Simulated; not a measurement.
Values are calculated unless marked as measured or tabulated.
Mc, 115 electrons, occupied as [Rn] 5f14 6d8 7s2 7p5 (a chosen configuration; the ground configuration is not known). Level of theory: Dirac Kohn-Sham, PBEsol, spin-unpolarised, spherical densities, finite nucleus; open shells are shared between the two j in proportion to 2j + 1; Fermi nuclear charge, rms radius 6.1 fm (estimated from 0.836 A^(1/3) + 0.57 fm) (a radial shooting solver on a logarithmic mesh with Libxc functionals).

Spin-orbit splittings of the eigenvalues, e(l+1/2) - e(l-1/2), with zeta = 2 splitting/(2l+1) and mean radii in bohr:

\begin{tabular}{lrrrrr}
shell & occ. & splitting (eV) & zeta (eV) & <r> j=l-1/2 & <r> j=l+1/2 \\ \hline
2p & 6 & 12640 & 8428 & 0.02928 & 0.04325 \\
3p & 6 & 3071 & 2047 & 0.09359 & 0.1185 \\
3d & 10 & 505.8 & 202.3 & 0.1008 & 0.1074 \\
4p & 6 & 882.7 & 588.5 & 0.2133 & 0.2584 \\
4d & 10 & 138.1 & 55.25 & 0.2494 & 0.2612 \\
4f & 14 & 41.00 & 11.72 & 0.2401 & 0.2455 \\
5p & 6 & 258.1 & 172.1 & 0.4352 & 0.5223 \\
5d & 10 & 35.81 & 14.32 & 0.5488 & 0.5740 \\
5f & 14 & 7.958 & 2.274 & 0.6494 & 0.6645 \\
6p & 6 & 58.30 & 38.87 & 0.9114 & 1.126 \\
6d & 8 & 5.351 & 2.140 & 1.376 & 1.464 \\
7p & 5 & 6.761 & 4.507 & 2.322 & 3.205 \\
\end{tabular}

The run behind this took 0.21 s (wall time) on one thread (processor not recorded).
